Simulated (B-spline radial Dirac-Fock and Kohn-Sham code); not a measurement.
**Compton profile of Pa³⁴⁺**

System: Pa³⁴⁺ in the configuration [Kr] 4d10 4f11.

Input of the calculation (task.json; shells as n, l, electrons):

```json
{"items": [{
  "Z": 91,
  "q": 34,
  "cfg": [[1, 0, 2], [2, 0, 2], [2, 1, 6], [3, 0, 2], [3, 1, 6], [3, 2, 10], [4, 0, 2], [4, 1, 6], [4, 2, 10], [4, 3, 11]],
  "A": 231,
  "rrms": 5.6995,
  "do": ["scatter"],
  "s": [0.0, 0.05, 0.1, 0.15, 0.2, 0.25, 0.3, 0.35, 0.4, 0.45, 0.5, 0.6, 0.7, 0.8, 0.9, 1.0, 1.1, 1.2, 1.4, 1.6, 1.8, 2.0, 2.5, 3.0, 3.5, 4.0, 5.0, 6.0],
  "pz": [0, 0.1, 0.2, 0.3, 0.4, 0.5, 0.6, 0.8, 1.0, 1.2, 1.4, 1.6, 1.8, 2.0, 2.5, 3.0, 4.0, 5.0, 7.0, 10.0, 15.0, 20.0, 30.0, 40.0, 60.0, 100.0],
  "hv_scatter": [1000, 2000, 5000, 8047.8, 20000, 50000, 100000, 1000000]
}]}
```

Launch: `python xray_run.py task.json out`

Calculated with an atomic code on a B-spline grid, using the impulse approximation on relativistic Hartree-Fock (Dirac-Fock) wave functions, averaged over the configuration. pz is in atomic units of momentum; subshell profiles are per electron, for a selection of subshells; open shells are spread over both j values by their weights.

```tsv
pz	J total	J 2p1/2	J 3d3/2	J 4p3/2	J 4f7/2
0	2.498	0.0130	0.0246	0.0776	0.0448
0.6	2.491	0.0130	0.0246	0.0776	0.0448
0.8	2.486	0.0130	0.0246	0.0775	0.0448
1	2.479	0.0130	0.0246	0.0775	0.0448
1.2	2.471	0.0130	0.0246	0.0773	0.0448
1.4	2.461	0.0130	0.0246	0.0771	0.0448
1.6	2.450	0.0130	0.0246	0.0768	0.0448
1.8	2.436	0.0130	0.0246	0.0763	0.0448
2	2.422	0.0130	0.0246	0.0757	0.0448
2.5	2.377	0.0130	0.0246	0.0733	0.0448
3	2.321	0.0130	0.0246	0.0696	0.0448
4	2.175	0.0130	0.0246	0.0584	0.0445
5	1.988	0.0130	0.0245	0.0442	0.0435
7	1.552	0.0130	0.0242	0.0190	0.0381
10	0.9899	0.0128	0.0228	0.00651	0.0241
15	0.5110	0.0122	0.0174	0.00510	0.00740
20	0.2964	0.0111	0.0108	0.00181	0.00196
30	0.1200	0.00785	0.00304	0.000416	0.000151
40	0.05770	0.00484	0.000782	0.000354	1.58e-05
60	0.01897	0.00159	6.66e-05	0.000102	< 1e-6
100	0.004461	0.000211	1.70e-06	7.22e-06	< 1e-6
```

J(0) = 2.498. The 4d5/2 subshell gives the largest part, 14 %.

Mean momentum ⟨p⟩ by subshell (a.u.): 1s1/2 109, 2s1/2 38.8, 2p1/2 50.3, 2p3/2 40.8, 3s1/2 19.3, 3p1/2 23.0, 3p3/2 20.1, 3d3/2 24.2, 3d5/2 23.3, 4s1/2 10.6, 4p1/2 11.9, 4p3/2 10.8, 4d3/2 12.2, 4d5/2 11.9, 4f5/2 13.1, 4f7/2 13.0.
